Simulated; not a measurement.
Neutral moscovium, configuration [Rn] 5f14 6d10 7s2 7p3 (a chosen configuration; the ground configuration is not known).

Method: scalar-relativistic Kohn-Sham, Wu-Cohen GGA, spin-polarised, spherical densities, point nucleus; open shells are filled with parallel spins first (spin-orbit coupling, left out, can overturn this in heavy ions); computed with a radial shooting solver on a logarithmic mesh with Libxc functionals.

Energy parts (hartree):
part                        energy
total                  -50654.4656
kinetic                 70727.0590
electron-nucleus      -138431.0779
Hartree                 17768.4392
exchange-correlation     -718.8858

Orbitals (lengths in bohr, moments of r in powers of bohr; <r^-3> diverges for s and p1/2):
\begin{tabular}{lrrrr}
orbital & occ. & eigenvalue (hartree) & <r^2> & <r^-3> \\ \hline
1s up & 1 & -7687.271 & 0.0001247 & - \\
1s down & 1 & -7687.270 & 0.0001247 & - \\
2s up & 1 & -1588.260 & 0.001811 & - \\
2s down & 1 & -1588.260 & 0.001811 & - \\
2p up & 3 & -1154.206 & 0.001989 & 132900 \\
2p down & 3 & -1154.206 & 0.001989 & 132900 \\
3s up & 1 & -428.2335 & 0.01192 & - \\
3s down & 1 & -428.2330 & 0.01192 & - \\
3p up & 3 & -313.2433 & 0.01491 & 35430 \\
3p down & 3 & -313.2428 & 0.01491 & 35430 \\
3d up & 5 & -250.2044 & 0.01282 & 2962 \\
3d down & 5 & -250.2041 & 0.01282 & 2962 \\
4s up & 1 & -124.1700 & 0.05329 & - \\
4s down & 1 & -124.1695 & 0.05329 & - \\
4p up & 3 & -87.16007 & 0.06979 & 10410 \\
4p down & 3 & -87.15946 & 0.06979 & 10410 \\
4d up & 5 & -63.21295 & 0.07543 & 823.5 \\
4d down & 5 & -63.21233 & 0.07543 & 823.5 \\
4f up & 7 & -41.48986 & 0.06769 & 193.3 \\
4f down & 7 & -41.48928 & 0.06769 & 193.3 \\
5s up & 1 & -33.27596 & 0.2035 & - \\
5s down & 1 & -33.27487 & 0.2035 & - \\
5p up & 3 & -20.91026 & 0.2810 & 3039 \\
5p down & 3 & -20.90924 & 0.2810 & 3039 \\
5d up & 5 & -12.09441 & 0.3579 & 214.4 \\
5d down & 5 & -12.09312 & 0.3579 & 214.4 \\
6s up & 1 & -6.58638 & 0.8146 & - \\
6s down & 1 & -6.58350 & 0.8147 & - \\
5f up & 7 & -4.09520 & 0.4978 & 38.14 \\
5f down & 7 & -4.09343 & 0.4977 & 38.15 \\
6p up & 3 & -3.14341 & 1.298 & 653.9 \\
6p down & 3 & -3.14051 & 1.296 & 654.3 \\
6d up & 5 & -0.79301 & 2.509 & 29.38 \\
6d down & 5 & -0.77997 & 2.441 & 30.00 \\
7s up & 1 & -0.70597 & 4.731 & - \\
7s down & 1 & -0.66675 & 4.555 & - \\
7p up & 3 & -0.17664 & 11.96 & 52.72 \\
7p down & 0 & -0.10861 & 12.20 & 55.26 \\
\end{tabular}

The highest occupied level is 7p up at -4.807 eV. The density falls to 0.001 e/bohr^3 at r = 4.88 bohr. Spin moment in Bohr magnetons: 3. Summed over all electrons, <r^2> = 94.45 bohr^2, which gives a Langevin (diamagnetic) susceptibility term of -74.8 x 10^-6 cm^3/mol.

Cost: the calculation behind this needed 0.49 s on one thread (processor not recorded).
